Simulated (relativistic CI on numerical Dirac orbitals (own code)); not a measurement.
# Energy levels of Lr31+

Method of calculation: Dirac-Coulomb-Breit CI, separate exchange-only KLI orbitals for each configuration, model QED, unscaled Slater integrals (own radial code, finite nucleus).

Configurations in the expansion (outside the closed core [Kr] 4d10 4f14): 5s2 5p6 5d4, 5s2 5p6 5d3 5f, 5s2 5p5 5d5, 5s2 5p6 5d3 6s, 5s2 5p6 5d3 5g, 5s2 5p5 5d4 5f, 5s 5p6 5d5, 5s2 5p6 5d3 6p, 5s2 5p6 5d2 5f 6s, 5s2 5p5 5d4 5g, 5s 5p6 5d4 5f, 5s2 5p6 5d2 6s 6p, 5s2 5p6 5d3 6d, 5s2 5p6 5d2 5f 5g, 5s2 5p6 5d3 7s, 5s2 5p6 5d2 6s2, 5s2 5p6 5d 5f 6s2, 5s2 5p6 5d 5g 6s2, 5s2 5p5 5d2 5f 6s2, 5p6 5d6, 5p5 5d7, 5p5 5d6 5f. Double excitations out of closed p, d and f shells are left out; levels of such configurations are missing from the list, as are those of other unlisted configurations, and high levels can miss mixing partners. These lack a partner that the ground configuration has and come out too high: 5s2 5p5 5d4 5g.

The lowest level is 5s2 5p6 5d4 3P_0, with 60 % of that term; Hund's rules for 5s2 5p6 5d4 give 5D with J = 0, of which the calculation keeps J, while another term leads.

| No. | Configuration | Term | J | E (cm⁻¹) | % | jj configuration (%) |
| --- | --- | --- | --- | --- | --- | --- |
| 1 | 5s2 5p6 5d4 | 3P | 0 | 0 | 60 | 5d3/2^4 (98) |
| 2 | 5s2 5p6 5d4 | 5D | 1 | 161793 | 57 | 5d3/2^3 5d5/2 (98) |
| 3 | 5s2 5p6 5d4 | 3F | 4 | 191682 | 27 | 5d3/2^3 5d5/2 (98) |
| 4 | 5s2 5p6 5d4 | 5D | 2 | 198063 | 31 | 5d3/2^3 5d5/2 (95) |
| 5 | 5s2 5p6 5d4 | 3F | 3 | 205066 | 30 | 5d3/2^3 5d5/2 (96) |
| 6 | 5s2 5p6 5d4 | 5D | 2 | 346463 | 55 | 5d3/2^2 5d5/2^2 (96) |
| 7 | 5s2 5p6 5d4 | 5D | 0 | 346734 | 66 | 5d3/2^2 5d5/2^2 (98) |
| 8 | 5s2 5p6 5d4 | 3H | 4 | 353486 | 40 | 5d3/2^2 5d5/2^2 (98) |
| 9 | 5s2 5p6 5d4 | 5D | 3 | 356448 | 48 | 5d3/2^2 5d5/2^2 (95) |
| 10 | 5s2 5p6 5d4 | 3H | 5 | 366608 | 66 | 5d3/2^2 5d5/2^2 (99) |
| 11 | 5s2 5p6 5d4 | 1I | 6 | 374757 | 54 | 5d3/2^2 5d5/2^2 (99) |
| 12 | 5s2 5p6 5d4 | 3D | 1 | 378400 | 43 | 5d3/2^2 5d5/2^2 (97) |
| 13 | 5s2 5p6 5d4 | 3F | 3 | 385452 | 45 | 5d3/2^2 5d5/2^2 (98) |
| 14 | 5s2 5p6 5d4 | 3G | 4 | 388395 | 53 | 5d3/2^2 5d5/2^2 (98) |
| 15 | 5s2 5p6 5d4 | 3F | 2 | 392067 | 33 | 5d3/2^2 5d5/2^2 (98) |
| 16 | 5s2 5p6 5d4 | 3F | 2 | 425214 | 51 | 5d3/2^2 5d5/2^2 (97) |
| 17 | 5s2 5p6 5d4 | 3F | 4 | 433037 | 64 | 5d3/2^2 5d5/2^2 (97) |
| 18 | 5s2 5p6 5d4 | 1D | 2 | 464311 | 45 | 5d3/2^2 5d5/2^2 (95) |
| 19 | 5s2 5p6 5d4 | 3P | 0 | 505669 | 52 | 5d3/2^2 5d5/2^2 (89) |
| 20 | 5s2 5p6 5d4 | 5D | 4 | 539640 | 40 | 5d3/2 5d5/2^3 (97) |
| 21 | 5s2 5p6 5d4 | 3F | 3 | 542564 | 40 | 5d3/2 5d5/2^3 (97) |
| 22 | 5s2 5p6 5d4 | 3D | 1 | 555704 | 48 | 5d3/2 5d5/2^3 (98) |
| 23 | 5s2 5p6 5d4 | 3G | 5 | 557574 | 66 | 5d3/2 5d5/2^3 (99) |
| 24 | 5s2 5p6 5d4 | 3H | 6 | 559397 | 54 | 5d3/2 5d5/2^3 (99) |
| 25 | 5s2 5p6 5d4 | 3F | 2 | 578218 | 45 | 5d3/2 5d5/2^3 (97) |
| 26 | 5s2 5p6 5d4 | 3D | 3 | 582406 | 35 | 5d3/2 5d5/2^3 (98) |
| 27 | 5s2 5p6 5d4 | 1S | 0 | 599878 | 72 | 5d3/2 5d5/2^3 (87) |
| 28 | 5s2 5p6 5d4 | 3P | 1 | 617213 | 88 | 5d3/2 5d5/2^3 (98) |
| 29 | 5s2 5p6 5d4 | 3F | 3 | 617622 | 64 | 5d3/2 5d5/2^3 (99) |
| 30 | 5s2 5p6 5d4 | 1G | 4 | 621086 | 64 | 5d3/2 5d5/2^3 (98) |
| 31 | 5s2 5p6 5d4 | 1D | 2 | 628420 | 56 | 5d3/2 5d5/2^3 (93) |
| 32 | 5s2 5p6 5d4 | 3F | 4 | 751709 | 46 | 5d5/2^4 (98) |
| 33 | 5s2 5p6 5d4 | 1D | 2 | 774954 | 32 | 5d5/2^4 (96) |
| 34 | 5s2 5p6 5d4 | 3P | 0 | 838996 | 54 | 5d5/2^4 (94) |
| 35 | 5p5 5d5(4P) | 5D° | 4 | 1275749 | 31 | 5p3/2^3 5d5/2 (92) |
| 36 | 5p5 5d5(2D) | 3P° | 2 | 1294075 | 24 | 5p3/2^3 5d5/2 (95) |
| 37 | 5p5 5d5(2D) | 3D° | 3 | 1322788 | 29 | 5p3/2^3 5d5/2 (93) |
| 38 | 5p5 5d5(2F) | 3D° | 1 | 1361218 | 32 | 5p3/2^3 5d5/2 (74) |
| 39 | 5p5 5d5(6S) | 7P° | 4 | 1427090 | 39 | 5p3/2^3 5d3/2^3 5d5/2^2 (88) |
| 40 | 5s2 5p5 5d5 | 5P° | 3 | 1449086 | 22 | 5p3/2^3 5d3/2^3 5d5/2^2 (94) |
| 41 | 5p5 5d5(4D) | 5F° | 5 | 1452220 | 34 | 5p3/2^3 5d3/2^3 5d5/2^2 (96) |
| 42 | 5p5 5d5(4D) | 5P° | 2 | 1454732 | 20 | 5p3/2^3 5d3/2^3 5d5/2^2 (93) |
| 43 | 5p5 5d5(2G) | 3H° | 6 | 1457054 | 35 | 5p3/2^3 5d3/2^3 5d5/2^2 (96) |
| 44 | 5p5 5d5(4D) | 5P° | 1 | 1460758 | 36 | 5p3/2^3 5d3/2^3 5d5/2^2 (95) |
| 45 | 5p5 5d5(4P) | 5D° | 3 | 1463226 | 27 | 5p3/2^3 5d3/2^3 5d5/2^2 (92) |

Energies count from the lowest computed level; ° marks odd parity. Percentages are summed over parent terms; the parents shown are those of the largest component, closed shells are left out there. Filled j subshells are mostly left out of the jj labels.

The mean weight of the leading LS term, summed over parents, in these 45 levels is 46 %, and that of the leading jj configuration (from the same eigenvectors) 95 %, so jj coupling describes them better and the LS labels are nominal.

At this charge energies of transitions that change n are usually good to better than 1 %, and those within a shell (Δn = 0) to a few per cent. Terms inside the open d or f shell come out 10 to 20 % too wide with unscaled integrals.

LS names give the leading component of a level, which can be under half, so a name can repeat, a term be missing and a line seem to break the LS rules.

The run behind this took 15 s on one thread of Arm Neoverse V2. The host was shared, so the time is rough.
